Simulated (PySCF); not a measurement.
$^{19}$F chemical shifts

Fast rotation and ring inversion assumed for equivalent nuclei, in vacuum, non-relativistic, single conformer. Coordinates at the GFN2-xTB level; NMR shieldings at PBE0/pcSseg-1/GIAO; PySCF 2.14.0 with density-fitted response routines.

Shieldings were converted by a linear fit to measured shifts: $^{19}$F: δ = 146.13 − 0.903σ +14.6 on sp3 carbon (rms 6.0 ppm, 223 shifts, 7.0 ppm with the 5 outliers that the fit left out vs CFCl3, solution or neat liquid). A few per cent of atoms miss by over 2 rms, more outside the fitted compound classes.

Task: Give the $^{19}$F shifts of `F/C=C(/F)[C@H]([SiH3])O[SiH3]`, `Cc1cpc(F)cn1`.

Result: 
| compound | environment | δ (ppm) |
| --- | --- | --- |
| [F:1]/[CH:2]=[C:3](/[F:4])[C@H:5]([SiH3:6])[O:7][SiH3:8] | F4: vinylic fluorine | -161.1 |
| [F:1]/[CH:2]=[C:3](/[F:4])[C@H:5]([SiH3:6])[O:7][SiH3:8] | F1: vinylic fluorine | -175.1 |
| Cc1cpc(F)cn1 | aryl fluorine | -104.4 |

Task: Match the shifts -107.8, -118.5, -231.4 ppm to `Fc1ccc(C2CC2)o1`, `O=CC1=CCC(F)=CC1`, `N#CC1(F)[SiH2]CCC[SiH2]1`.

Result: -107.8: O=CC1=CCC(F)=CC1 (vinylic fluorine); -118.5: Fc1ccc(C2CC2)o1 (aryl fluorine); -231.4: N#CC1(F)[SiH2]CCC[SiH2]1 (fluorine on an sp3 carbon).

Cost: 5 timed runs behind this (PBE0/pcSseg-1 NMR shielding; inputs of 13 to 19 atoms) needed 50 s to 2.3 min of wall time each (median 68 s), on one thread of various Arm Neoverse and Intel Xeon processors (where recorded). Some hosts were shared, so the times are rough.
